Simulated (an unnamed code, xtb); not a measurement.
**Relative energy of two structures of CFGeS**

Structure a: a doublet given by its coordinates. Structure b: a doublet given by its coordinates. Both are isolated molecules in the gas phase, relaxed with BLYP-D3(BJ)/def2-SVP.

a (Å):

```yaml
atoms:
  - { symbol: C, position_ang: [-0.1942, 0.6833, -0.4623] }
  - { symbol: F, position_ang: [0.1148, -2.0042, 0.3212] }
  - { symbol: Ge, position_ang: [0.7110, -0.9965, -1.0407] }
  - { symbol: S, position_ang: [-0.7826, 2.1200, -0.2465] }
```

Close contacts (Å): C1–Ge3 1.99, C1–S4 1.57, F2–Ge3 1.80.

b (Å):

```xyz
4

C     0.8263   -1.3845   -0.8086
F     1.2418   -2.3299   -1.6523
Ge   -0.6752   -0.7460    0.1991
S     1.8197   -0.1164   -0.2334
```

Close contacts (Å): C1–F2 1.33, C1–Ge3 1.92, C1–S4 1.71, Ge3–S4 2.61.

Quicker runs give these differences E(b) − E(a): GFN2-xTB +0.663 eV; HF/STO-3G −0.646 eV (at GFN2-xTB geometries); r2SCAN-D4/def2-SVP +0.509 eV (at GFN2-xTB geometries).

Estimate which is lower in electronic energy at CCSD(T)/def2-SVP, and by roughly how much.

The CCSD(T)/def2-SVP calculation puts structure a lower, by 0.638 eV.

Level by level:

```tsv
level	geometry	E(b) − E(a) (eV)	departure from the last row (eV)	job, with rough time for the two
GFN2-xTB	GFN2-xTB	+0.663	+0.025	optimisation
HF/STO-3G	GFN2-xTB	−0.646	−1.284	single point, 3.2 s
r2SCAN-D4/def2-SVP	GFN2-xTB	+0.509	−0.129	single point, 7.5 s
BLYP-D3(BJ)/def2-SVP	BLYP-D3(BJ)/def2-SVP	+0.525	−0.113	optimisation, 48 s
HF/def2-SVP	BLYP-D3(BJ)/def2-SVP	+0.785	+0.147	part of the CCSD(T) run
MP2/def2-SVP	BLYP-D3(BJ)/def2-SVP	+0.490	−0.148	part of the CCSD(T) run
CCSD(T)/def2-SVP	BLYP-D3(BJ)/def2-SVP	+0.638		single point, 36 s
```

HF/STO-3G puts the two in the other order. The largest departure from CCSD(T)/def2-SVP is that of HF/STO-3G, 1.284 eV. MP2 in a larger basis moves the difference by +0.068 eV, a step that isn't added because spin contamination makes open-shell MP2 unreliable in this search.

With harmonic frequencies from BLYP-D3(BJ)/def2-SVP (ideal gas, rigid rotor, one conformer each, 298.15 K, 1 atm): the zero-point term adds +0.039 eV; ΔH is +0.658 and ΔG +0.712 eV.

Open shells are spin-unrestricted, with notable spin contamination under HF/STO-3G, HF/def2-SVP, MP2/def2-SVP, CCSD(T)/def2-SVP. The correlated steps freeze 16 core orbitals; the filled d shell of Ge is correlated, in a basis made for valence electrons. Codes used: unnamed code, xtb 6.7.1; the last row on 1 thread of Arm Neoverse V2 on a shared host.
